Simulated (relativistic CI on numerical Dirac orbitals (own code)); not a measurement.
Sensitivity of the levels of Lv21+ to α and to the nuclear radius

Calculated at this level of theory: Dirac-Coulomb-Breit CI, KLI orbitals optimised for each configuration, derivatives by finite differences, unscaled Slater integrals, QED left out (own radial code, finite nucleus).

Configuration list (outside the closed core [Xe] 4f14 5d10 6p6): 5f⁹6s², 5f¹¹, 5f¹⁰6s, 5f¹⁰7s, 5f⁹7s². Levels of other configurations are missing.

With x = (α/α₀)² − 1 an excitation energy changes as ω = ω₀ + qx; K = 2q/ω₀ is the relative enhancement. Terms are leading LS components, so labels can repeat. The field-shift factor is F = δν/δ⟨r²⟩ for the transition from the lowest level.

Lowest level 5f⁹6s² ⁴I°15/2.

```tsv
Level	ω₀ (cm⁻¹)	q (cm⁻¹)	F (GHz/fm²)
5f⁹6s² ⁴F°9/2	15951.5	-1687	2.81
5f⁹6s² ⁴G°11/2	21408.8	1467	6.02
5f⁹6s² ²P°3/2	28958.8	-3341	5.04
5f⁹6s² ²D°5/2	48699.7	1598	12.8
5f⁹6s² ²F°7/2	55118.5	11460	17.1
5f⁹6s² ⁶H°13/2	62742.7	64300	55.3
5f⁹6s² ⁶H°15/2	70011.8	56670	52.4
5f⁹6s² ⁶F°11/2	73747.2	64760	58.6
5f⁹6s² ⁴F°7/2	76904.8	62170	57.1
5f⁹6s² ⁶F°9/2	77708.8	64460	58.5
5f⁹6s² ⁴D°1/2	85206.3	61510	59.1
5f⁹6s² ⁴K°17/2	85300.6	57410	57.1
5f⁹6s² ⁴D°5/2	87460.1	63590	60.6
5f⁹6s² ⁴M°21/2	89318.0	58260	58.9
5f⁹6s² ⁴L°19/2	89735.8	57710	58.6
5f⁹6s² ⁴H°13/2	97949.3	60270	61.4
5f⁹6s² ⁴G°5/2	99801.1	66350	65.1
5f⁹6s² ²I°11/2	99934.3	58600	60.7
5f⁹6s² ²H°9/2	100647.6	58910	60.7
5f⁹6s² ⁴P°3/2	104171.1	60760	62.7
5f⁹6s² ²K°15/2	107598.7	58430	63.1
5f⁹6s² ⁶P°7/2	107968.7	64670	65.2
5f⁹6s² ²H°9/2	110225.6	59120	64.2
```

At this charge energies of transitions that change n are usually good to better than 1 %, and those within a shell (Δn = 0) to a few per cent. Terms inside the open d or f shell come out 10 to 20 % too wide with unscaled integrals.

Q: Which transition from the lowest level has the largest |K|?

A: 5f⁹6s² ⁶H°13/2 at 62742.7 cm⁻¹, K = 2.05.
